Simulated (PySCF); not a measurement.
C8H9, charge +1, singlet, geometry from GFN2-xTB (a state made from the parent by changing its charge); MP2/6-31G (PySCF).

PySCF was given this input:
```python
from pyscf import gto, scf, mp

mol = gto.M(
    atom='''
C    -2.84464279    0.04649701    0.04060644
C    -1.48483725    0.02225562    0.02242319
C    -0.76721335   -1.12416684   -0.46941049
C     0.59476820   -1.13705917   -0.48473511
C     1.33864793   -0.02942992   -0.01831570
C     2.80491693   -0.04042694   -0.03932069
C     0.64740215    1.10710817    0.46627047
C    -0.71265377    1.14338300    0.49109166
H    -3.42911114   -0.79014362   -0.31122033
H    -3.38924429    0.90372228    0.40659655
H    -1.33265729   -1.97290228   -0.82446482
H     1.12585374   -2.00167110   -0.85463579
H     3.21163936   -1.01549099   -0.29212431
H     3.20888197    0.29839456    0.91641367
H     3.16210023    0.68717761   -0.77495889
H     1.22144110    1.95096191    0.82007961
H    -1.23723184    2.01098602    0.86265594
''',
    basis='6-31g',
    charge=1,
    verbose=4,
)

mf = scf.RHF(mol)
mf.kernel()

pt = mp.MP2(mf, frozen=8)
pt.kernel()
print('E(MP2) = %.10f' % pt.e_tot)
mf.analyze()
```

It wrote (shortened):

```
PySCF version 2.14.0

[INPUT] verbose = 4
[INPUT] num. atoms = 17
[INPUT] num. electrons = 56
[INPUT] charge = 1
[INPUT] spin (= nelec alpha-beta = 2S) = 0
[INPUT] symmetry False subgroup None
[INPUT] Mole.unit = angstrom
[INPUT] Symbol           X                Y                Z      unit          X                Y                Z       unit  Magmom
[...]
nuclear repulsion = 332.638373339494
number of shells = 58
number of NR pGTOs = 212
number of NR cGTOs = 90
basis = 6-31g
ecp = {}

******** <class 'pyscf.scf.hf.RHF'> ********
method = RHF
initial guess = minao
damping factor = 0
level_shift factor = 0
DIIS = <class 'pyscf.scf.diis.CDIIS'>
diis_start_cycle = 1
diis_space = 8
diis_damp = 0
SCF conv_tol = 1e-09
SCF conv_tol_grad = None
SCF max_cycles = 50
direct_scf = True
direct_scf_tol = 1e-13
Set gradient conv threshold to 3.16228e-05
Initial guess from minao.
init E= -310.40987811074
[...]
cycle= 1 E= -307.709206162711  delta_E=  2.7  |g|= 0.523  |ddm|=  3.8
[...]
cycle= 2 E= -307.811661758832  delta_E= -0.102  |g|= 0.164  |ddm|=  1.2
[...]
cycle= 3 E= -307.820463819148  delta_E= -0.0088  |g|= 0.0497  |ddm|= 0.333
[...]
cycle= 4 E= -307.821564691093  delta_E= -0.0011  |g|= 0.0131  |ddm|= 0.117
[...]
cycle= 5 E= -307.821647471553  delta_E= -8.28e-05  |g|= 0.00558  |ddm|= 0.0198
[...]
cycle= 6 E= -307.821677580545  delta_E= -3.01e-05  |g|= 0.00228  |ddm|= 0.0138
[...]
cycle= 7 E= -307.821682553784  delta_E= -4.97e-06  |g|= 0.00105  |ddm|= 0.00558
[...]
cycle= 8 E= -307.821683743978  delta_E= -1.19e-06  |g|= 0.000305  |ddm|= 0.00322
[...]
cycle= 9 E= -307.821683821995  delta_E= -7.8e-08  |g|= 0.000114  |ddm|= 0.000857
[...]
cycle= 10 E= -307.82168383766  delta_E= -1.57e-08  |g|= 6.81e-05  |ddm|= 0.000335
[...]
cycle= 11 E= -307.821683841289  delta_E= -3.63e-09  |g|= 1.39e-05  |ddm|= 0.000243
[...]
cycle= 12 E= -307.821683841442  delta_E= -1.54e-10  |g|= 5.67e-06  |ddm|= 4.39e-05
[...]
Extra cycle  E= -307.821683841456  delta_E= -1.34e-11  |g|= 2.21e-06  |ddm|= 1.34e-05
converged SCF energy = -307.821683841456

******** <class 'pyscf.mp.mp2.RMP2'> ********
nocc = 20, nmo = 82
frozen orbitals 8
E(RMP2) = -308.49867555943  E_corr = -0.676991717974495
E(SCS-RMP2) = -308.491001402103  E_corr = -0.669317560647725
E_corr(same-spin) = -0.165083654909619
E_corr(oppo-spin) = -0.511908063064877
E(MP2) = -308.4986755594
**** SCF Summaries ****
Total Energy =                        -307.821683841455695
Nuclear Repulsion Energy =             332.638373339493739
One-electron Energy =                -1062.643180559995926
Two-electron Energy =                  422.183123379046549
Two-electron Coulomb Energy =          466.530837392531282
DFT Exchange-Correlation Energy =      -44.347714013484733
HOMO-LUMO gap [eV] =                     9.719004606242320
**** MO energy ****
[...]
 ** Mulliken pop on meta-lowdin orthogonal AOs  **
 ** Mulliken pop  **
 ** Mulliken atomic charges  **
charge of    0C =      0.02236
charge of    1C =     -0.03787
charge of    2C =      0.02467
charge of    3C =     -0.14782
charge of    4C =      0.22058
charge of    5C =     -0.31297
charge of    6C =     -0.14846
charge of    7C =      0.01862
charge of    8H =      0.16851
charge of    9H =      0.16862
charge of   10H =      0.15173
charge of   11H =      0.14421
charge of   12H =      0.13451
charge of   13H =      0.14628
charge of   14H =      0.15260
charge of   15H =      0.14337
charge of   16H =      0.15104

WARN: System has nonzero charge 1; the dipole moment is origin-dependent.
Location of origin: [0. 0. 0.]

Dipole moment(X, Y, Z, Debye): -2.90744,  0.14795,  0.01230
```
